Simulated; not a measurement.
The actinium ion Ac2+ inside a hard spherical wall (all orbitals vanish at R), configuration held at [Rn] 7s1 and not refilled when levels cross. Calculated with a radial shooting solver on a logarithmic mesh with Libxc functionals: scalar-relativistic Kohn-Sham, LDA (Slater exchange, VWN5 correlation), spin-polarised, spherical densities, finite nucleus; open shells are filled with parallel spins first (spin-orbit coupling, left out, can overturn this in heavy ions); Fermi nuclear charge, rms radius 5.6697 fm. Eigenvalues in eV for spin up, with the zero of energy where the potential of the charges vanishes at infinity; a dash marks a level that is unbound or too diffuse for the functional's potential to be trusted. A positive occupied level is held by the wall or, in an anion where self-interaction has pushed it up, behind a barrier. The pressure on the wall is -dE/dV.

| R (bohr) | E (hartree) | kinetic (hartree) | e(5d) | e(6s) | e(6p) | e(7s) | e(6d, empty) | e(7p, empty) | pressure (GPa) |
|---|---|---|---|---|---|---|---|---|---|
| free | -25677.8603 | 29765.819 | -94.453 | -54.857 | -34.098 | -15.245 | -14.759 | -10.634 | 0 |
| 15 | -25677.8603 | 29765.819 | -94.453 | -54.857 | -34.098 | -15.245 | -14.759 | -10.634 | < 0.0001 |
| 12 | -25677.8603 | 29765.819 | -94.452 | -54.857 | -34.098 | -15.245 | -14.758 | -10.631 | < 0.0001 |
| 10 | -25677.8603 | 29765.820 | -94.448 | -54.853 | -34.094 | -15.241 | -14.755 | -10.602 | 0.00301 |
| 8 | -25677.8584 | 29765.841 | -94.383 | -54.792 | -34.037 | -15.158 | -14.699 | -10.292 | 0.104 |
| 7 | -25677.8522 | 29765.897 | -94.233 | -54.654 | -33.911 | -14.912 | -14.556 | -9.622 | 0.551 |
| 5 | -25677.7347 | 29766.618 | -92.898 | -53.490 | -32.843 | -11.349 | -12.794 | -2.852 | 16.2 |
| 3.5 | -25676.6314 | 29772.275 | -86.271 | -48.101 | -26.921 | 10.706 | -2.122 | 28.622 | 400 |
| 2.5 | -25669.8830 | 29800.774 | -66.609 | -27.725 | -0.114 | 92.736 | 39.703 | 128.21 | 6170 |
| 2 | -25653.6591 | 29861.888 | -38.976 | 13.929 | 54.460 | 229.33 | 114.03 | 283.41 | 33900 |
| 1.5 | -25587.3234 | 30083.858 | 40.023 | 171.10 | 244.88 | 623.89 | 339.39 | 713.14 | 274000 |

Run times: 11 timed runs behind this needed 0.34 to 0.39 s of wall time each (median 0.38 s), on one thread (processor not recorded).
